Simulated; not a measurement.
Species: Ac II. Configuration: [Rn] 7s2. All-electron calculation, scalar-relativistic Kohn-Sham, B86b exchange with PBE correlation, spin-unpolarised, spherical densities, point nucleus. Program: a radial shooting solver on a logarithmic mesh with Libxc functionals.

Unscreened Slater integrals over Kohn-Sham orbitals (eV). Empty in this configuration: 6d.

F0(7s,7s): 6.2333
F0(7s,6p): 7.5572
G1(7s,6p): 0.79039
F0(7s,6s): 7.7470
G0(7s,6s): 0.34322
F0(7s,5d): 8.0754
G2(7s,5d): 0.31149
F0(7s,6d): 6.8336
G2(7s,6d): 2.6741
F0(6p,6p): 12.519
F2(6p,6p): 6.8506
F0(6p,6s): 13.656
G1(6p,6s): 8.5516
F0(6p,5d): 15.273
F2(6p,5d): 5.1026
G1(6p,5d): 1.5935
G3(6p,5d): 1.4940
F0(6p,6d): 9.3646
F2(6p,6d): 4.2789
G1(6p,6d): 4.4598
G3(6p,6d): 2.7984
F0(6s,6s): 15.335
F0(6s,5d): 18.041
G2(6s,5d): 3.2610
F0(6s,6d): 9.7317
G2(6s,6d): 2.0964
F0(5d,5d): 25.477
F2(5d,5d): 13.514
F4(5d,5d): 9.1773
F0(5d,6d): 10.242
F2(5d,6d): 2.0983
F4(5d,6d): 0.87054
G0(5d,6d): 0.37449
G2(5d,6d): 0.48695
G4(5d,6d): 0.41411
F0(6d,6d): 7.9137
F2(6d,6d): 4.1708
F4(6d,6d): 2.7654

Timing: the calculation behind this took 0.2 s on one thread (processor not recorded).
